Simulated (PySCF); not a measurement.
**Levels of Th⁷⁷⁺ from EOM-EA-GCCSD**

Reference: closed-shell Th⁷⁸⁺, [Ne] 3s2; one electron is added. Calculated with PySCF 2.14, two-component X2C-1e with screened spin-orbit coupling, an even-tempered Gaussian basis (17 s from 11 bohr⁻², ratio 2.6; 14 p from 14 bohr⁻², ratio 2.6; 6 d from 15 bohr⁻², ratio 2.8; 4 f from 200 bohr⁻², ratio 2.8); frozen 1s2; the 46 highest virtual spinors dropped; of the others 56 kept and the rest restored at second order. No Breit or QED terms. Binding energies in eV.

```csv
level,Koopmans,second order,EOM-CCSD
3p1/2,10983.3,10984.4,10983.5
3p3/2,10027.2,10029.9,10030.1
3d3/2,9737.8,9751.8,9720.9
3d5/2,9535.9,near a pole,9535.8
```

Electric-dipole lines between these computed levels:

```tsv
lower	upper	ΔE (eV)	vacuum wavelength (nm)
3p1/2	3d3/2	1262.6	0.9820
3p3/2	3d3/2	309.15	4.011
3p3/2	3d5/2	494.31	2.508
```

In EOM-CCSD the overlap with the one-orbital guess is low for 3d3/2 (weight 0.71). That can mean mixing with two-particle, one-hole states, where second order and EOM-CCSD lose accuracy, or only a rotation among the degenerate components of the shell; the terms of those configurations are not listed.

For comparison, the ionisation energy of Th⁷⁷⁺ is 10970 ± 120 eV (theoretical estimate listed by NIST; NIST Atomic Spectra Database, ionization energies).

Only part of the computed levels is shown.
